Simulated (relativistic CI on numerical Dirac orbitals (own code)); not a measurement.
## Line list: Electric-dipole lines, Mt³²⁺

Method of calculation: Dirac-Coulomb-Breit CI, KLI orbitals optimised for each configuration, QED by a radiative potential, unscaled Slater integrals (own radial code, finite nucleus).

Configurations in the expansion (outside the closed core [Kr] 4d10 4f14): 5s²5p⁶5d⁹, 5s²5p⁶5d⁸5f, 5s²5p⁵5d¹⁰, 5s²5p⁶5d⁸6s, 5s²5p⁶5d⁸5g, 5s²5p⁵5d⁹5f, 5s5p⁶5d¹⁰, 5s²5p⁶5d⁷5f6s, 5s²5p⁶5d⁸6p, 5s²5p⁵5d⁹5g, 5s5p⁶5d⁹5f, 5s²5p⁶5d⁷6s6p, 5s²5p⁶5d⁸6d, 5s²5p⁵5d⁹6s, 5s²5p⁶5d⁷6s², 5s²5p⁶5d⁶5f6s², 5s²5p⁶5d⁶5g6s², 5s²5p⁵5d⁷5f6s². Double excitations out of closed p, d and f shells are left out; levels of such configurations are missing from the list, as are those of other unlisted configurations, and high levels can miss mixing partners.

```tsv
λ vac (Å)	Lower	Upper	A (s⁻¹)	gf	Branching (%)
33.749	5s²5p⁶5d⁹ ²D3/2 [2]	5s²5p⁵5d¹⁰ ²P°1/2 [180]	1.14e+13	3.90e+00	100.0
40.855	5s²5p⁶5d⁹ ²D5/2 [1]	5s²5p⁶5d⁸6p ²F°7/2 [113]	2.46e+12	4.93e+00	99.1
40.878	5s²5p⁶5d⁹ ²D5/2 [1]	5s²5p⁶5d⁸6p ²P°3/2 [112]	2.34e+12	2.34e+00	98.8
41.102	5s²5p⁶5d⁹ ²D3/2 [2]	5s²5p⁶5d⁸6p ²D°3/2 [115]	3.63e+12	3.68e+00	99.3
41.144	5s²5p⁶5d⁹ ²D5/2 [1]	5s²5p⁶5d⁸6p ²D°5/2 [110]	1.95e+12	2.97e+00	98.8
48.317	5s²5p⁶5d⁹ ²D5/2 [1]	5s²5p⁶5d⁸5f ²P°3/2 [87]	9.49e+12	1.33e+01	100.0
48.337	5s²5p⁶5d⁹ ²D5/2 [1]	5s²5p⁶5d⁸5f ²F°7/2 [86]	9.23e+12	2.59e+01	100.0
48.403	5s²5p⁶5d⁹ ²D3/2 [2]	5s²5p⁶5d⁸5f ²F°5/2 [104]	1.01e+13	2.13e+01	100.0
48.570	5s²5p⁶5d⁹ ²D5/2 [1]	5s²5p⁶5d⁸5f ²D°5/2 [85]	8.79e+12	1.86e+01	100.0
49.291	5s²5p⁶5d⁹ ²D3/2 [2]	5s²5p⁶5d⁸5f ²D°3/2 [103]	8.02e+12	1.17e+01	100.0
53.241	5s²5p⁶5d⁹ ²D3/2 [2]	5s²5p⁶5d⁸5f ²P°1/2 [94]	3.74e+12	3.18e+00	100.0
56.728	5s²5p⁶5d⁸5f ⁴F°5/2 [4]	5s²5p⁶5d⁸5g ²G7/2 [197]	9.26e+11	3.57e+00	31.4
58.777	5s²5p⁶5d⁸5f ⁴H°11/2 [10]	5s²5p⁶5d⁸5g ²H11/2 [186]	7.82e+11	4.86e+00	33.4
59.007	5s²5p⁶5d⁸5f ⁴I°15/2 [14]	5s²5p⁵5d⁹5f ⁴H13/2 [200]	1.13e+12	8.26e+00	44.3
59.613	5s²5p⁶5d⁸5f ²H°9/2 [13]	5s²5p⁶5d⁸5g ²I11/2 [187]	1.04e+12	6.62e+00	55.2
59.620	5s²5p⁶5d⁸5f ⁴H°11/2 [10]	5s²5p⁶5d⁸5g ²I13/2 [179]	8.15e+11	6.08e+00	51.8
60.114	5s²5p⁶5d⁸5f ²I°13/2 [6]	5s²5p⁶5d⁸5g ²K15/2 [176]	1.23e+12	1.07e+01	92.8
61.356	5s²5p⁶5d⁸5f ⁴H°13/2 [18]	5s²5p⁶5d⁸5g ⁴I15/2 [178]	1.09e+12	9.86e+00	68.5
61.591	5s²5p⁶5d⁸5f ²I°13/2 [6]	5s²5p⁵5d⁹5f ⁴G11/2 [164]	8.26e+11	5.64e+00	81.6
61.984	5s²5p⁶5d⁸5f ⁴I°15/2 [14]	5s²5p⁶5d⁸5g ⁴K17/2 [174]	1.23e+12	1.27e+01	100.0
```

Terms are leading LS components. Brackets give the number of a level in order of energy, since labels repeat. The list gives strong lines, with weight on those to low levels, without lines whose two gauges differ by over a factor of 2.5, among the lowest 200 of 3147 levels, so that lines to higher ones, which can be the strongest, are missing. Levels whose partners in the same complex of configurations lie outside the list can be far off, and so can their lines. Rates are taken at the computed energies, electric ones in the length gauge.

At this charge energies of transitions that change n are usually good to better than 1 %, and those within a shell (Δn = 0) to a few per cent.

From the table, what is the radiative lifetime of 5s²5p⁵5d¹⁰ ²P°1/2?

The listed rates from this level add up to about 1.14e+13 s⁻¹, 100 % of its decay; with all channels τ = 8.74e-14 s.

LS names give the leading component of a level, which can be under half, so a name can repeat, a term be missing and a line seem to break the LS rules.

Run time: the run behind this took 4.6 s of wall time on one thread of Arm Neoverse N1. The host was shared with other jobs.
